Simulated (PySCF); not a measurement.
From one molecule to another.

First species: C6H14O2Si.
SMILES: `O(C)[C@H](OC1CC1)[SiH2]C`

Second species: C₆H₁₄O₂Si.
SMILES: `CC(C)(C)O[Si@@H](C=O)C`

Levels: PBE0/pcSseg-1 for dipole moment, HOMO energy, LUMO energy and HOMO–LUMO gap; GFN2-xTB for rotational constant A and rotational constant C. Geometries: GFN2-xTB. Each structure is a single optimised conformer of the isolated species, non-relativistic unless stated; the electronic structure was computed with PySCF and density fitting.

Dipoles, sizes and rotational constants follow the conformer. The torsions of the flexible species, by atom-mapped SMILES:
- `[CH3:1][O:2][C@H:3]([O:4][CH:5]1[CH2:6][CH2:7]1)[SiH2:8][CH3:9]`: C1–O2–C3–O4 -83°, O2–C3–O4–C5 80°, C3–O4–C5–C6 -110°, O2–C3–Si8–C9 59°
- `[CH3:1][Si@H:2]([CH:3]=[O:4])[O:5][C:6]([CH3:7])([CH3:8])[CH3:9]`: C1–Si2–C3–O4 -136°, C1–Si2–O5–C6 165°, Si2–O5–C6–C7 148°

(1) Which of the two has the higher HOMO–LUMO gap, and by how much?

(2) Which of the two has the higher HOMO energy, and by how much?

(3) Which of the two has the higher LUMO energy, and by how much?

(4) Which of the two has the higher dipole moment, and by how much?

(5) Which has the higher rotational constant C?

(6) Which has the higher rotational constant A?

## Answers

(1) The first: 8.38 eV against 5.37 eV, a difference of 3.01 eV.

(2) The second: -6.73 eV against -7.09 eV, a difference of 0.36 eV.

(3) The first: 1.29 eV against -1.36 eV, a difference of 2.65 eV.

(4) The first: 1.95 D against 1.49 D, a difference of 0.46 D.

(5) The second: 0.798 GHz against 0.698 GHz, a difference of 0.100 GHz.

(6) The first: 1.910 GHz against 1.784 GHz, a difference of 0.126 GHz.

On the first: In atomic units the dipole is 0.77 e·bohr (1 au = 2.5417 D). A dipole of 1.95 D is allowed in C1, and pure rotational transitions are dipole-allowed.

On the second: The dipole equals about 5.0 × 10⁻³⁰ C·m (1 D = 3.33564 × 10⁻³⁰ C·m).

Of two timed runs behind this (PBE0/pcSseg-1 NMR shielding; inputs of 23 atoms), the shorter needed 88 s of wall time and the longer 95 s, on one thread of Arm Neoverse N1. The hosts were shared with other jobs, which can slow a run.
